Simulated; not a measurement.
Series (HMgX)2: B3LYP-D4/6-31G single points on relaxed structures, gas phase. Binding counts from free atoms in the multiplicity of their measured ground term, without zero-point energy. The structures are stationary points that may keep the symmetry of their start.

```csv
species,atoms,state,geometry,HOMO (eV),LUMO (eV),gap (eV),binding per atom (eV),point group (within 0.1 Å)
(HMg-mu-F)2 (Mg2H2F2),6,singlet,PBE0-D4/def2-TZVP,-7.67,-1.12,6.55,2.81,D2h
(HMg-mu-Br)2 (Mg2H2Br2),6,singlet,PBE-D4/def2-SVP,-7.76,-1.54,6.21,2.01,D2h
(HMg-mu-NH2)2 (Mg2N2H6),10,singlet,PBE0-D4/def2-SVP,-6.44,-0.63,5.81,2.80,D2h
(HMg-mu-Me)2 (C2H8Mg2),12,singlet,PBE0-D4/def2-SVP,-7.03,-0.96,6.07,2.97,C2
```

(1) Estimate the rows for (HMg-mu-Cl)2 (Mg2H2Cl2) (singlet, PBE0-D4/def2-SVP geometry); (HMg-mu-OH)2 (Mg2O2H4) (singlet, PBE-D4/def2-SVP geometry).

(1) 
```json
{"species": "(HMg-mu-Cl)2 (Mg2H2Cl2)", "atoms": "6", "state": "singlet", "geometry": "PBE0-D4/def2-SVP", "HOMO (eV)": "-7.86", "LUMO (eV)": "-1.45", "gap (eV)": "6.41", "binding per atom (eV)": "2.19", "point group (within 0.1 Å)": "D2h"}
{"species": "(HMg-mu-OH)2 (Mg2O2H4)", "atoms": "8", "state": "singlet", "geometry": "PBE-D4/def2-SVP", "HOMO (eV)": "-6.97", "LUMO (eV)": "-0.64", "gap (eV)": "6.33", "binding per atom (eV)": "2.95", "point group (within 0.1 Å)": "D2h"}
```

The gap (eV) runs from 5.81 ((HMg-mu-NH2)2) to 6.55 ((HMg-mu-F)2).

Cost: 18 of the runs behind this (inputs of 6 to 12 atoms) took 0.65 to 54 s of wall time each (median 2.4 s), on 2 to 4 threads of various Arm Neoverse and Intel Xeon processors. Of these: B3LYP-D4/6-31G single point (6 runs), 0.65 to 2.1 s each; PBE0-D4/def2-SVP relaxation (3 runs), 5.5 to 54 s each. This isn't a like-for-like benchmark. The hosts were shared, so the times are rough. The program was a development build.
